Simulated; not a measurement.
Reactions of `C[SiH](O)BO`.

Isolated molecules relaxed with PBE0-D4/def2-TZVP; ΔE leaves out vibrations. CCSD(T)/CBS is the MP2 limit (def2-TZVPP, def2-QZVPP) plus CCSD(T) − MP2 in def2-TZVPP, frozen cores. This one scheme is used for every species, atoms too. DFT in def2-TZVPP. Open shells (•) are unrestricted, without spin–orbit coupling. Spin–orbit coupling would lower the free atoms: a little for B, C, O, Si. Bonds to Br are less sure, by a few kJ/mol each and by 10 to 20 or more in all where they break to atoms, as the def2 sets lack core-valence functions. Scalar relativity is left out up to krypton. Each species was taken in one conformer, which may not be the lowest.

```json
{"reaction": "`C[SiH](O)BO` + `[CH3][AlH2]` → `[CH3][AlH][BH]O` + `C[SiH2]O`", "CCSD(T)/CBS(def2) (kJ/mol)": "13"}
{"reaction": "`C[SiH](O)BO` + CH₃NH₂ → `CN[SiH](C)O` + `BO`", "CCSD(T)/CBS(def2) (kJ/mol)": "?"}
{"reaction": "`C[SiH](O)BO` + HBr → `C[SiH](O)Br` + `BO`", "CCSD(T)/CBS(def2) (kJ/mol)": "-146"}
{"reaction": "`C[SiH](O)BO` → B• + C• + 7 H• + 2 O• + Si•", "CCSD(T)/CBS(def2) (kJ/mol)": "4532"}
{"reaction": "`C[SiH](O)BO` + `O[SiH](O)F` → `C[Si@H](O)O[Si@@H](O)F` + `BO`", "CCSD(T)/CBS(def2) (kJ/mol)": "-174"}
{"reaction": "`C[SiH](O)BO` + NH₃ → `N[SiH](O)BO` + CH₄", "CCSD(T)/CBS(def2) (kJ/mol)": "?"}
{"reaction": "`C[SiH](O)BO` + CH₃OH → `CO[SiH](C)O` + `BO`", "CCSD(T)/CBS(def2) (kJ/mol)": "?"}
{"reaction": "`C[SiH](O)BO` + ethanol → `CCOBO` + `C[SiH2]O`", "CCSD(T)/CBS(def2) (kJ/mol)": "-174"}
{"reaction": "`C[SiH](O)BO` + `[SiH3]S` → `C[SiH](O)S` + `OB[SiH3]`", "CCSD(T)/CBS(def2) (kJ/mol)": "-29"}
{"reaction": "`C[SiH](O)BO` → `CBO` + `O[SiH]`", "CCSD(T)/CBS(def2) (kJ/mol)": "146"}
```

Task: Fill in the missing values. (An estimate is asked.)

Result: The calculation gave: `C[SiH](O)BO` + CH₃NH₂ → `CN[SiH](C)O` + `BO`: -103.8 kJ/mol; `C[SiH](O)BO` + NH₃ → `N[SiH](O)BO` + CH₄: -67.4 kJ/mol; `C[SiH](O)BO` + CH₃OH → `CO[SiH](C)O` + `BO`: -149.4 kJ/mol.

Largest T1 diagnostic: 0.016, for `O[SiH]`.

Wall times of runs on species here (2 to 14 atoms): PBE0-D4/def2-TZVPP single point (23 runs), 0.25 to 13 s each on 2 to 4 threads, plus one NVIDIA H100 GPU for 2 of the runs; PBE0-D4/def2-TZVP relaxation (23 runs), 0.85 s to 4.4 min each on 2 to 4 threads, plus one NVIDIA H100 GPU for 2 of the runs; MP2/def2-QZVPP single point (14 runs), 4.9 to 35 s each on 2 to 4 threads, plus one NVIDIA H100 GPU for 2 of the runs; PBE0-D4/def2-TZVP vibrational analysis (19 runs), 1.7 s to 3.7 min each on 2 to 4 threads. They ran on various AMD EPYC and Arm Neoverse processors (where recorded). Some hosts and some GPUs were shared, and the program was a development build.
